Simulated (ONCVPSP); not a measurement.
**Building the ONCV potential for Rh (Z = 45) (PBE, scalar-relativistic).**

```json
{
  "Element": "rhodium (Rh)",
  "Generator": "ONCVPSP 4.0.1",
  "Type": "optimised norm-conserving Vanderbilt (ONCV)",
  "Functional": "PBE",
  "Relativity": "scalar-relativistic",
  "Frozen core": "[Ar] 3d10",
  "Valence charge": "17",
  "Reference configuration": "4s2 4p6 4d8 5s0.5 (charge +0.5)",
  "Partial waves": "4s+5s: rc 1.35 bohr, ncon 3, nbas 6, qcut 9.8 1/bohr, 3 projectors, debl 3.4 Ha; 4p: rc 0.40 bohr, ncon 4, nbas 7, qcut 20.9 1/bohr, 2 projectors, debl 4 Ha; 4d: rc 1.90 bohr, ncon 4, nbas 8, qcut 10 1/bohr, 2 projectors, debl 2.9 Ha",
  "Local potential": "polynomial inside 0.30 bohr (lpopt 3, dvloc0 4 Ha)",
  "Core correction": "Teter function, fcfact 5.75, rcfact 1.3"
}
```

All-electron outer shells of the reference configuration (PBE, scalar-relativistic, ld1.x):

```
shell  level (eV)  outermost node (bohr)  outermost maximum (bohr)
   3d     -304.22                      –                      0.29
   4s      -86.17                   0.47                      0.88
   4p      -54.11                   0.47                      0.94
   4d       -9.60                   0.46                      1.15
   5s       -7.42                   1.19                      2.57
```

**Question.** Is a potential produced?

**Answer.** No. ONCVPSP 4.0.1 stopped with "oncvpsp: lschvkbb ERROR 2 1 100": the bound-state solver with the separable projectors failed. The 4p radius of 0.40 bohr lies inside the outermost node of the all-electron wave at 0.47 bohr.

Timing: the ONCVPSP run behind this lasted 1.4 s of wall time on one thread (processor not recorded).
